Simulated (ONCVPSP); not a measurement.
**revPBE ONCV dataset for He, scalar-relativistic all-electron reference.**

Input for ONCVPSP 4.0.1:

```
# ATOM AND REFERENCE CONFIGURATION
# atsym  z   nc   nv     iexc    psfile
  He 2.00    0    1  -102130      upf
#
#   n    l    f
    1    0    1.50
#
# PSEUDOPOTENTIAL AND OPTIMIZATION
# lmax
    1
#
#   l,   rc,      ep,       ncon, nbas, qcut
    0    0.45    0.00    4    8   13.50
    1    0.40    0.24    4    8   21.80
#
# LOCAL POTENTIAL
# lloc, lpopt,  rc(5),   dvloc0
    4    5    0.30    4.00
#
# VANDERBILT-KLEINMAN-BYLANDER PROJECTORs
# l, nproj, debl
    0    1    1.70
    1    2    3.70
#
# MODEL CORE CHARGE
# icmod, fcfact, rcfact
    0    0.00    0.00
#
# LOG DERIVATIVE ANALYSIS
# epsh1, epsh2, depsh
   -2.00    5.00    0.02
#
# OUTPUT GRID
# rlmax, drl
    6.00    0.01
#
# TEST CONFIGURATIONS
# ncnf
    2
# nvcnf
#   n    l    f
    1
    1    0    2.00
#
    1
    1    0    1.00
#
```

Command:

```bash
oncvpsp.x < He.dat > He.out
```

Resulting log (shortened: citation, most of the input echo, consistency checks and plot data are left out):

```
ONCVPSP  (Optimized Norm-Conservinng Vanderbilt PSeudopotential)
scalar-relativistic version 4.0.1

#   n    l    f        energy (Ha)
    1    0    1.50    -9.8490685E-01

Reference configufation results
  iterations    26
  all-electron total energy (Ha)   -2.51931319D+00

Begin loop to  construct optimized pseudo wave functions
and semi-local pseudopoentials for all angular momenta

Calculating optimized projector #   1

 for l=   0

    Fraction of norm inside rc  0.231167
    Optimizing pswf for qcut=  13.51 a_B^-1,  ecut=  91.30 Ha
    Residual kinetic energy error=  1.43D-03 Ha

    Energy error per electron        Cutoff
         Ha          eV             Ha
         0.01000     0.27211       57.52
         0.00100     0.02721      100.05
         0.00010     0.00272      688.04
         0.00001     0.00027      867.95

   Wellstate for l =  1  n =  2
     eigenvalue =   0.2400
     asymptotic potential =   0.7400
     half-point radius =  3.3633

   Wellstate for l =  1  n =  3
     eigenvalue =   3.9400
     asymptotic potential =   4.4400
     half-point radius =  1.6782

Calculating optimized projector #   1

 for l=   1

    Fraction of norm inside rc  0.001026
    Optimizing pswf for qcut=  21.80 a_B^-1,  ecut= 237.67 Ha
    Residual kinetic energy error=  2.57D-08 Ha

    Energy error per electron        Cutoff
         Ha          eV             Ha
         0.01000     0.27211        3.82
         0.00100     0.02721       11.74
         0.00010     0.00272       31.64
         0.00001     0.00027       76.14

Calculating optimized projector #   2

 for l=   1

    Fraction of norm inside rc  0.008184
    Optimizing pswf for qcut=  21.80 a_B^-1,  ecut= 237.67 Ha
    Residual kinetic energy error=  2.52D-07 Ha

    Energy error per electron        Cutoff
         Ha          eV             Ha
         0.01000     0.27211       14.39
         0.00100     0.02721       34.41
         0.00010     0.00272       78.13
         0.00001     0.00027      141.70

Construct Vanderbilt / Kleinmman-Bylander projectors

B matrix Hermiticity error, ll=   1
   1   2    3.4283E-06

  Orthonormal projector coefficients -3.4273E+01 -2.4430E+00

Pseudoatom total energy   -2.518387

Diagnostic tests using Vanderbilt-Kleinman-Bylander pseudopotentials
  1 or more projectors used as specified by nproj input data

   l    rcore       rmatch      e in        delta e   norm test  slope test

   0   0.4525793   0.4663205  -0.9849069  -0.0000374   0.9999933   0.9999349

   1   0.4015457   0.4137375   0.2400000  -0.0027669   1.0001881   1.0001881
   1   0.4015457   0.4137375   3.9400000  -0.0030206   1.0002235   1.0002235

 Testing for bound ghosts
   n   l    E NL Schr. Eq   E Basis Diag.   E Cutoff

   1   0       -0.984944       -0.403286    910.15

   2   1       -0.052681        4.901489   1854.10

 Testing for highly-localized positive-energy ghosts
       l    <radius>/rc     E Basis Diag.   E Cutoff

Test configuration 0

   n   l     f        eae           eps        diff
   1   0  1.5000   -0.98490685   -0.98494428   -3.74D-05

    Total energies and differences
      AE_ref= -2.51931319D+00  AE_tst= -2.51931319D+00  dif=  0.00D+00
      PS_ref= -2.51838726D+00  PS_tst= -2.51838726D+00  dif=  0.00D+00
      PSP excitation error=  0.00D+00

Test configuration 1

   n   l     f        eae           eps        diff
   1   0  2.0000   -0.58043135   -0.58051120   -7.99D-05

    Total energies and differences
      AE_ref= -2.51931319D+00  AE_tst= -2.90809911D+00  dif= -3.89D-01
      PS_ref= -2.51838726D+00  PS_tst= -2.90720859D+00  dif= -3.89D-01
      PSP excitation error=  3.54D-05

Test configuration 2

   n   l     f        eae           eps        diff
   1   0  1.0000   -1.44349815   -1.44331392    1.84D-04

    Total energies and differences
      AE_ref= -2.51931319D+00  AE_tst= -1.91412516D+00  dif=  6.05D-01
      PS_ref= -2.51838726D+00  PS_tst= -1.91322518D+00  dif=  6.05D-01
      PSP excitation error=  2.60D-05
```

The run took about 1.9 s on one core of a shared server CPU.
